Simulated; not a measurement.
Reactions of ClGeH₅Si, SMILES `[SiH3][GeH2][Cl]`.

Calculated with an electronic-structure code (gas phase, PBE0-D4/def2-TZVP geometries, no zero-point term in ΔE). CCSD(T)/CBS is the MP2 limit (def2-TZVPP, def2-QZVPP) plus CCSD(T) − MP2 in def2-TZVPP, frozen cores. This one scheme is used for every species. DFT in def2-TZVPP. B3LYP here is the variant with VWN-RPA as its local correlation; programs differ in this. No spin–orbit coupling; open shells (•) take unrestricted orbitals. For Br, Ge, Mg outer-core shells are correlated without core-valence functions, which leaves a few kJ/mol of doubt a bond. Scalar relativity is left out up to krypton. One conformer a species, not always the lowest.

| reaction | CCSD(T)/CBS(def2) (kJ/mol) |
| --- | --- |
| `[SiH3][GeH2][Cl]` + `BN[SiH2]F` → `BN([SiH3])[SiH2]F` + `[Cl][GeH3]` | -21 |
| `[SiH3][GeH2][Cl]` → `[Cl][GeH2]`• + `[SiH3]`• | 324 |
| `[SiH3][GeH2][Cl]` + H₂S → `[SH][GeH2][Cl]` + SiH₄ | -32 |
| `[SiH3][GeH2][Cl]` + `OC(F)(F)F` → `FC(F)(F)[O][GeH2][Cl]` + SiH₄ | ? |
| `[SiH3][GeH2][Cl]` + H₂O → `[OH][GeH2][SiH3]` + HCl | 59 |
| `[SiH3][GeH2][Cl]` + H₂ → `[SiH3][GeH3]` + HCl | ? |
| `[SiH3][GeH2][Cl]` + `[OH][Mg][Cl]` → `[SiH3][O][Mg][Cl]` + `[Cl][GeH3]` | -102 |
| `[SiH3][GeH2][Cl]` + CH₃NH₂ → `C[NH][GeH2][SiH3]` + HCl | ? |
| `[SiH3][GeH2][Cl]` + `COC=O` → `O=COC[SiH3]` + `[Cl][GeH3]` | 39 |
| `[SiH3][GeH2][Cl]` + `BrC1=C[SiH2]1` → `[Cl][GeH2][SiH2]Br` + `C1=C[SiH2]1` | -131 |

**Question.** Fill in the missing values. (Estimate.)

**Answer.** Computed: `[SiH3][GeH2][Cl]` + `OC(F)(F)F` → `FC(F)(F)[O][GeH2][Cl]` + SiH₄: -18.3 kJ/mol; `[SiH3][GeH2][Cl]` + H₂ → `[SiH3][GeH3]` + HCl: +49.6 kJ/mol; `[SiH3][GeH2][Cl]` + CH₃NH₂ → `C[NH][GeH2][SiH3]` + HCl: +73.8 kJ/mol.

Largest T1 diagnostic: 0.015, for `O=COC[SiH3]`.

Wall times of runs on species here (2 to 13 atoms): PBE0-D4/def2-TZVPP single point (25 runs), 0.05 to 6.5 s each on 2 to 4 threads, plus one NVIDIA H100 GPU for one of the runs; PBE0-D4/def2-TZVP vibrational analysis (21 runs), 0.15 s to 3.4 min each on 2 to 4 threads. They ran on various AMD EPYC, Arm Neoverse and Intel Xeon processors (where recorded). Some hosts and some GPUs were shared, so the times are rough. The program was a development build.
